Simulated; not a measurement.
Start from `C[N](C)[GaH2]` and change one atom or group to get `CN(C)C`.

PBE0-D4/def2-TZVP geometries, multiplicity 1.

Scalar relativity is left out up to krypton.

```tsv
property	`C[N](C)[GaH2]`
LUMO energy (PBE0/def2-TZVPP) / eV	-0.83
LUMO energy (ωB97M-V/def2-TZVPP) / eV	0.82
HOMO energy (B3LYP/def2-TZVPP) / eV	-6.16
HOMO energy (PBE/def2-TZVPP) / eV	-5.19
HOMO–LUMO gap (PBE/def2-TZVPP) / eV	3.61
HOMO–LUMO gap (PBE0/def2-TZVPP) / eV	5.51
```

**Question.** Give the same properties after the change, and the shifts. (Estimate.)

**Answer.** The calculation gave: 
```csv
property,`CN(C)C`,shift
LUMO energy (PBE0/def2-TZVPP) / eV,1.20,2.03
LUMO energy (ωB97M-V/def2-TZVPP) / eV,2.66,1.84
HOMO energy (B3LYP/def2-TZVPP) / eV,-5.95,0.21
HOMO energy (PBE/def2-TZVPP) / eV,-4.79,0.40
HOMO–LUMO gap (PBE/def2-TZVPP) / eV,5.20,1.59
HOMO–LUMO gap (PBE0/def2-TZVPP) / eV,7.35,1.84
```

With PBE0 the HOMO rises by 0.19 eV and the LUMO rises by 2.03 eV, so the gap widens by about 1.84 eV. PBE moves the HOMO by 0.40 eV and ωB97M-V by 0.12 eV. The zero-point energy changes by 64.8 kJ/mol with +3 modes.

B3LYP here is the variant with VWN-RPA as its local correlation; programs differ in this.

Positive LUMOs are unbound, so they and the gaps depend on the basis.

Wall-clock times of runs on species here (12 to 13 atoms): PBE0-D4/def2-TZVPP single point (2 runs), 2.5 to 3.2 s each; PBE0-D4/def2-TZVP vibrational analysis (2 runs), 2.4 to 2.8 min each. They ran on 4 threads of Arm Neoverse V1 or Intel Xeon Platinum 8488C. The hosts were shared, so the times are rough. The program was a development build.
